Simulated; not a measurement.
Values are calculated unless marked as measured or tabulated.
Am3+, 92 electrons, occupied as [Rn] 5f6. Level of theory: scalar-relativistic Kohn-Sham, PBEsol, spin-polarised, spherical densities, finite nucleus; open shells are filled with parallel spins first (spin-orbit coupling, left out, can overturn this in heavy ions); Fermi nuclear charge, rms radius 5.9048 fm (a radial shooting solver on a logarithmic mesh with Libxc functionals).

Local quantities along the radius. ELF = 1/(1 + alpha^2) is the electron localisation function; alpha = (tau - tau_W)/tau_unif compares the Pauli kinetic energy density with that of the uniform gas (summed over spins). tau is taken from the large components.

```
   r/bohr * ELF (the largest magnitude, 1, reaches the edge; | marks zero)
0.0008222 |                                                      *
 0.001105 |                                                      *
 0.001474 |                                                      *
 0.001982 |                                                      *
 0.002644 |                                                      *
 0.003555 |                                                      *
 0.004779 |                                                      *
 0.006374 |                                                     *
  0.00857 |                                                 *
  0.01143 |                                     *
  0.01537 |                     *
  0.02066 |                   *
  0.02756 |                               *
  0.03705 |                                        *
  0.04941 |                                   *
  0.06644 |                   *
  0.08932 |                          *
   0.1191 |                                      *
   0.1602 |                         *
   0.2136 |                   *
   0.2872 |                                      *
   0.3862 |                             *
    0.515 |                *
   0.6925 |                                  *
   0.9236 |                           *
    1.242 |                        *
    1.669 |                                *
    2.227 |                        *
    2.994 |    *
    3.993 *
    5.368 *
```

On this mesh the ELF has minima near r = 0.018, 0.077, 0.18, 0.52, 1.1 bohr, which separate the shells, and maxima near 0.037 (0.74), 0.12 (0.70), 0.29 (0.70), 0.69 (0.64), 1.7 (0.60).

Run time: the run behind this took 0.35 s of wall time on one thread (processor not recorded).
